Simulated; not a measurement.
All-electron atom: Pa+ in [Xe] 4f14 5d10 5f2 6p6 7s2 6f2 (not the ground configuration).

Method: scalar-relativistic Kohn-Sham, Wu-Cohen GGA, spin-polarised, spherical densities, finite nucleus; open shells are filled with parallel spins first (spin-orbit coupling, left out, can overturn this in heavy ions); Fermi nuclear charge, rms radius 5.6995 fm; computed with a radial shooting solver on a logarithmic mesh with Libxc functionals.

Energy parts (hartree):
part                       energy
total                 -27184.5591
kinetic                31786.2101
electron-nucleus      -68578.4859
Hartree                10067.6019
exchange-correlation    -459.8851

Orbitals (lengths in bohr, moments of r in powers of bohr; r(max) is where P^2 peaks):
\begin{tabular}{lrrrrr}
orbital & occ. & eigenvalue (hartree) & <r^2> & <r^4> & r(max) \\ \hline
1s up & 1 & -4149.182 & 0.0002702 & 2.078e-07 & 0.008292 \\
1s down & 1 & -4149.182 & 0.0002702 & 2.078e-07 & 0.008292 \\
2s up & 1 & -773.3718 & 0.004042 & 0.00002861 & 0.04914 \\
2s down & 1 & -773.3718 & 0.004042 & 0.00002861 & 0.04914 \\
2p up & 3 & -645.5771 & 0.003591 & 0.00002573 & 0.04184 \\
2p down & 3 & -645.5770 & 0.003591 & 0.00002573 & 0.04184 \\
3s up & 1 & -195.1853 & 0.02588 & 0.001010 & 0.1390 \\
3s down & 1 & -195.1782 & 0.02588 & 0.001010 & 0.1390 \\
3p up & 3 & -159.5854 & 0.02763 & 0.001194 & 0.1414 \\
3p down & 3 & -159.5782 & 0.02763 & 0.001194 & 0.1414 \\
3d up & 5 & -128.0419 & 0.02299 & 0.0009209 & 0.1155 \\
3d down & 5 & -128.0363 & 0.02299 & 0.0009208 & 0.1155 \\
4s up & 1 & -50.01980 & 0.1199 & 0.02056 & 0.3097 \\
4s down & 1 & -50.01500 & 0.1199 & 0.02057 & 0.3097 \\
4p up & 3 & -38.37663 & 0.1395 & 0.02841 & 0.3304 \\
4p down & 3 & -38.37254 & 0.1395 & 0.02841 & 0.3304 \\
4d up & 5 & -26.43952 & 0.1526 & 0.03592 & 0.3337 \\
4d down & 5 & -26.43511 & 0.1526 & 0.03590 & 0.3337 \\
4f up & 7 & -13.72143 & 0.1538 & 0.04251 & 0.2907 \\
4f down & 7 & -13.71452 & 0.1538 & 0.04244 & 0.2907 \\
5s up & 1 & -11.70690 & 0.5199 & 0.3791 & 0.6463 \\
5s down & 1 & -11.68210 & 0.5188 & 0.3774 & 0.6460 \\
5p up & 3 & -8.13108 & 0.6607 & 0.6233 & 0.7179 \\
5p down & 3 & -8.09768 & 0.6589 & 0.6199 & 0.7172 \\
5d up & 5 & -4.30985 & 0.9248 & 1.287 & 0.8148 \\
5d down & 5 & -4.26699 & 0.9219 & 1.280 & 0.8135 \\
5f up & 2 & -0.89032 & 2.210 & 9.044 & 1.080 \\
5f down & 0 & -0.84354 & 2.245 & 9.408 & 1.079 \\
6s up & 0 & -2.47950 & 2.396 & 8.072 & 1.366 \\
6s down & 0 & -2.43268 & 2.411 & 8.186 & 1.367 \\
6p up & 3 & -1.55520 & 3.427 & 16.86 & 1.603 \\
6p down & 3 & -1.51713 & 3.461 & 17.21 & 1.608 \\
6d up & 0 & -0.64180 & 6.696 & 68.84 & 2.117 \\
6d down & 0 & -0.61558 & 6.709 & 68.57 & 2.130 \\
6f up & 2 & -0.12695 & 37.36 & 2225 & 4.921 \\
7s up & 1 & -0.58121 & 11.84 & 197.7 & 3.011 \\
7s down & 1 & -0.55471 & 11.66 & 191.2 & 3.005 \\
\end{tabular}

The highest occupied level is 6f up at -3.455 eV. The configuration is held as typed, so some empty levels lie below it. The density falls to 0.001 e/bohr^3 at r = 5.82 bohr. Spin moment in Bohr magnetons: 4.

The calculation behind this took 0.35 s of wall time on one thread (processor not recorded).
